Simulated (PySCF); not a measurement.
Constitutional and geometric isomers with formula CH5BN2. Gas-phase values, no solvent. One relaxed conformer stands for each flexible species; it need not be the lowest. Strings in code marks are SMILES.

These are PBE-D3(BJ)/def2-TZVP // B3LYP-D3(BJ)/def2-TZVP in PySCF values and carry that method's errors. Delta-SCF ions had no search for a lower state. Excitations are Tamm–Dancoff values on a coarser integration grid. The basis has no diffuse functions, so Rydberg states are missing or too high.

```csv
species,LUMO (eV),S1–T1 gap (TDA) (eV),T1 excitation (TDA) (eV),HOMO–LUMO gap (eV),vertical ionisation energy (Delta-SCF) (eV)
"`B=C(N)N` (N–C–N–H torsion -64°, N–C–N–H torsion -64°)",-2.49,0.64,0.99,[?],7.11
"`N=BCN` (N–B–C–N torsion 0°, B–C–N–H torsion -58°)",[?],[?],4.96,5.19,–
"`C=NBN` (C–N–B–N torsion -91°, N–B–N–H torsion -173°)",-1.64,[?],3.44,3.79,8.72
`[H]/N=B/NC` (C–N–B–N torsion 81°),-0.24,0.21,5.10,[?],8.82
"`[H]/N=C/NB` (H–B–N–C torsion 0°, B–N–C–N torsion 0°)",-2.01,0.48,[?],4.35,9.99
"`B=NCN` (B–N–C–N torsion -12°, N–C–N–H torsion -177°)",[?],0.16,5.09,5.19,[?]
"`[H]/N=C(\B)N` (H–B–C–N torsion -122°, N–C–N–H torsion 7°)",-2.91,[?],2.63,3.09,9.33
"`[H]/N=C\BN` (N–C–B–N torsion -180°, C–B–N–H torsion 0°)",-2.31,0.84,2.86,3.29,9.28
```

Fill in the missing entries.


- `B=C(N)N` (N–C–N–H torsion -64°, N–C–N–H torsion -64°), HOMO–LUMO gap (eV): 1.48
- `N=BCN` (N–B–C–N torsion 0°, B–C–N–H torsion -58°), LUMO (eV): -0.37
- `N=BCN` (N–B–C–N torsion 0°, B–C–N–H torsion -58°), S1–T1 gap (TDA) (eV): 0.43
- `C=NBN` (C–N–B–N torsion -91°, N–B–N–H torsion -173°), S1–T1 gap (TDA) (eV): 0.57
- `[H]/N=B/NC` (C–N–B–N torsion 81°), HOMO–LUMO gap (eV): 5.24
- `[H]/N=C/NB` (H–B–N–C torsion 0°, B–N–C–N torsion 0°), T1 excitation (TDA) (eV): 4.09
- `B=NCN` (B–N–C–N torsion -12°, N–C–N–H torsion -177°), LUMO (eV): -0.33
- `B=NCN` (B–N–C–N torsion -12°, N–C–N–H torsion -177°), vertical ionisation energy (Delta-SCF) (eV): 8.97
- `[H]/N=C(\B)N` (H–B–C–N torsion -122°, N–C–N–H torsion 7°), S1–T1 gap (TDA) (eV): 0.67
